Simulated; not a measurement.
GeH6O2Si2, SMILES `[SiH3][O][Ge][O][SiH3]`. The species carries charge 0 and has multiplicity 1.

```xyz
11

Si    0.418    1.155   -1.997
O     0.412    0.675   -0.428
Ge    1.132    1.133    1.149
O     0.369   -0.156    2.100
Si   -0.661   -1.391    1.725
H     1.304    2.339   -2.181
H     0.914    0.047   -2.852
H    -0.961    1.518   -2.410
H    -0.049   -2.314    0.736
H    -0.937   -2.137    2.979
H    -1.941   -0.869    1.179
```

Problem. What are the harmonic wavenumbers in cm⁻¹ at PBE0-D4/def2-TZVP (finite differences of forces, unscaled)? (An estimate is asked.)

Solution. Computed: 50, 53, 79, 111, 112, 115, 263, 487, 527, 722, 727, 730, 740, 926, 951, 953, 956, 959, 986, 991, 1013, 2202, 2224, 2225, 2230, 2230, 2232.

Problem. Is this a minimum?

Solution. Yes, all 27 modes are real.

Problem. Give the ideal-gas thermochemistry at 298.15 K and 1 bar (rigid rotor, harmonic oscillator; point group Cs, symmetry number 1).

Solution. Zero-point energy 154.3 kJ/mol; H(298) − E = 180.5 kJ/mol; entropy 411.2 J/(mol·K), of which translation 172.7, rotation 121.6, vibration 117.0; G(298) − E = 57.9 kJ/mol. Modes under 100 cm⁻¹ are hindered rotations or soft bends, so the harmonic entropy is rough.

Problem. Rotational constants (cm⁻¹)?

Solution. 0.09377, 0.0411, 0.02916.

Wall-clock times of runs on this molecule (11 atoms): PBE0-D4/def2-TZVP relaxation, 26 s; PBE0-D4/def2-TZVP vibrational analysis, 2.3 min. They ran on one NVIDIA H100 GPU, with 2 threads of AMD EPYC 7R13. The hosts and some GPUs were shared, and the program was a development build.
